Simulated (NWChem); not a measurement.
```json
[
 {"": "A", "SMILES": "CC(=O)OBCl", "formula": "C2H4BClO2", "geometry optimised at": "PBE0/def2-SVP"},
 {"": "B", "SMILES": "O[Si](Cl)(Cl)Br", "formula": "SiHOBrCl2", "geometry optimised at": "PBE0/def2-SVP"},
 {"": "C", "SMILES": "[CH3][Ag]<-[PH3]", "formula": "CH6AgP", "geometry optimised at": "PBE-D3(BJ)/def2-SVP"},
 {"": "D", "SMILES": "C=[CH][GaH][Cl]", "formula": "C2H4ClGa", "geometry optimised at": "PBE0/def2-SVP"}
]
```

Q: Rank by dipole moment, lowest first, as NWChem gives it at B3LYP/def2-SVP; def2 core potentials past Kr. Flexible species stand in one conformer each, which need not be the lowest.

A: B (1.76 D), D (2.26 D), A (2.60 D), C (5.34 D)
